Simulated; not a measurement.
Species: H$_{3}$Al$_{2}$O, SMILES `[OH][Al-][AlH2]` (charge -1, multiplicity 1).

Give a relaxed geometry from PBE0-D3(BJ)/def2-TZVPD.

Several could match; the one computed here: the end point of this relaxation (other conformers can exist; outside a Z-matrix the atoms follow the SMILES, hydrogens last).
Z-matrix (Å, degrees):
```
Al
O 1 1.7566
H 2 0.9582 1 114.05
Al 1 2.6279 2 122.99 3 0.04
H 4 1.6489 1 113.80 2 -120.48
H 4 1.6489 5 104.42 1 124.63
```
